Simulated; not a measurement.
CH3BF2Se, SMILES `C[Se]B(F)F`. Charge 0, multiplicity 1.

Cartesian coordinates in Å:
```
C 0.003 1.198 0.537
Se 0.570 0.352 -1.129
B 0.027 -1.456 -0.719
F -0.546 -1.776 0.427
F 0.226 -2.417 -1.601
H 0.234 2.256 0.436
H 0.553 0.777 1.374
H -1.067 1.065 0.676
```

(1) List the harmonic frequencies (cm⁻¹, unscaled) at PBE0-D4/def2-TZVP. (An estimate is asked.)

(2) Is this a minimum?

(3) Give the ideal-gas thermochemistry at 298.15 K and 1 bar (rigid rotor, harmonic oscillator; point group Cs, symmetry number 1).

(4) And at 400, 500, 600, 800 and 1000 K?

## Answers

(1) Computed: 65, 101, 151, 309, 340, 552, 614, 627, 922, 939, 1223, 1315, 1407, 1463, 1468, 3090, 3191, 3198.

(2) Yes, all 18 modes are real.

(3) Zero-point energy 125.5 kJ/mol; H(298) − E = 144.8 kJ/mol; entropy 345.9 J/(mol·K), of which translation 170.7, rotation 113.8, vibration 61.5; G(298) − E = 41.7 kJ/mol. Modes under 100 cm⁻¹ are hindered rotations or soft bends, so the harmonic entropy is rough.

(4) 
| T (K) | H − E (kJ/mol) | S (J/mol/K) | G − E (kJ/mol) |
| --- | --- | --- | --- |
| 400 | 154.8 | 374.6 | 4.9 |
| 500 | 165.8 | 399.1 | -33.8 |
| 600 | 177.8 | 421.1 | -74.8 |
| 800 | 204.3 | 459.0 | -162.9 |
| 1000 | 233.0 | 491.0 | -258.0 |

Wall times of runs on this molecule (8 atoms): PBE0-D4/def2-TZVP relaxation, 24 s; PBE0-D4/def2-TZVP vibrational analysis, 1.8 min. They ran on 4 threads of Arm Neoverse V1. The hosts were shared with other jobs. The program was a development build.
